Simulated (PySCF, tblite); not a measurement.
Isomers of C5H13FN2Si2, one GFN2-xTB conformer each. Single-point energies are computed at PBE0/pcSseg-1 (PySCF, gas phase, no added dispersion term), electronic only.

**Question.** Rank them by PBE0/pcSseg-1 energy, lowest first (kcal/mol).
A. `[CH3:1][NH:2][C:3]([CH3:4])([CH3:5])[Si@H:6]([C:7]#[N:8])[SiH2:9][F:10]` with C1–N2–C3–C4 -170°, N2–C3–Si6–C7 160°, C3–Si6–Si9–F10 -179°
B. `[CH3:1][NH:2][CH2:3][C@@H:4]([SiH3:5])[Si@@H:6]([F:7])[CH2:8][C:9]#[N:10]` with C1–N2–C3–C4 -164°, N2–C3–C4–Si5 35°, C3–C4–Si6–F7 -60°, C4–Si6–C8–C9 36°
C. `[CH3:1]/[N:2]=[CH:3]/[C:4]1([Si@H:5]([F:6])[NH:7][SiH3:8])[CH2:9][CH2:10]1` with N2–C3–C4–Si5 -171°, C3–C4–Si5–F6 176°, C4–Si5–N7–Si8 168°
D. `[CH3:1][N:2]1[CH2:3][CH2:4][C:5]([N:6]([SiH3:7])[SiH3:8])=[C:9]1[F:10]` with C1–N2–C3–C4 -151°, N2–C3–C4–C5 17°, C3–C4–C5–N6 172°, C1–N2–C9–C5 144°

**Answer.** C (0.0), B (12.8), A (17.8), D (49.7).

As drawn, the lowest has a three-membered ring, a C=N bond and an N–H bond, which the highest lacks; the highest has a C=C bond outside aromatic rings, which the lowest lacks. GFN2-xTB itself gives, in the same order: 0.0, 37.7, 44.3, 9.7. Both levels put the same isomer lowest; measured from each level's own lowest isomer, the values differ by up to 40.0 kcal/mol (CN1CCC(N([SiH3])[SiH3])=C1F: 9.7 against 49.7).

**Question.** Which frontier levels, dipoles and rotational constants go with these structures?

**Answer.** 
| SMILES | HOMO (eV, PBE0/pcSseg-1) | LUMO (eV) | dipole (D) | A, B, C (MHz) |
| --- | --- | --- | --- | --- |
| C/N=C/C1([Si@H](F)N[SiH3])CC1 | -7.31 | -0.35 | 2.25 | 1489, 530.1, 422.1 |
| CNC[C@@H]([SiH3])[Si@@H](F)CC#N | -7.14 | 0.18 | 1.67 | 1121, 638.9, 502.4 |
| CNC(C)(C)[Si@H](C#N)[SiH2]F | -7.03 | -1.16 | 5.80 | 1064, 774.3, 534.2 |
| CN1CCC(N([SiH3])[SiH3])=C1F | -5.08 | 0.29 | 1.89 | 1558, 705.7, 519.7 |

**Question.** What happens when harmonic zero-point energies from GFN2-xTB frequencies are added?

**Answer.** 
| SMILES | ZPE (kcal/mol) | electronic (kcal/mol) | with ZPE (kcal/mol) |
| --- | --- | --- | --- |
| C/N=C/C1([Si@H](F)N[SiH3])CC1 | 106.1 | 0.0 | 0.0 |
| CNC[C@@H]([SiH3])[Si@@H](F)CC#N | 107.1 | 12.8 | 13.8 |
| CNC(C)(C)[Si@H](C#N)[SiH2]F | 108.2 | 17.8 | 19.9 |
| CN1CCC(N([SiH3])[SiH3])=C1F | 104.8 | 49.7 | 48.4 |

The zero-point energies span 3.4 kcal/mol. The order is unchanged.

Wall times with 23 atoms in the input: PBE0/pcSseg-1 NMR shielding in PySCF (4 runs), 64 s to 2.4 min each. They ran on one thread of various Arm Neoverse processors. The hosts were shared with other jobs, which can slow a run.
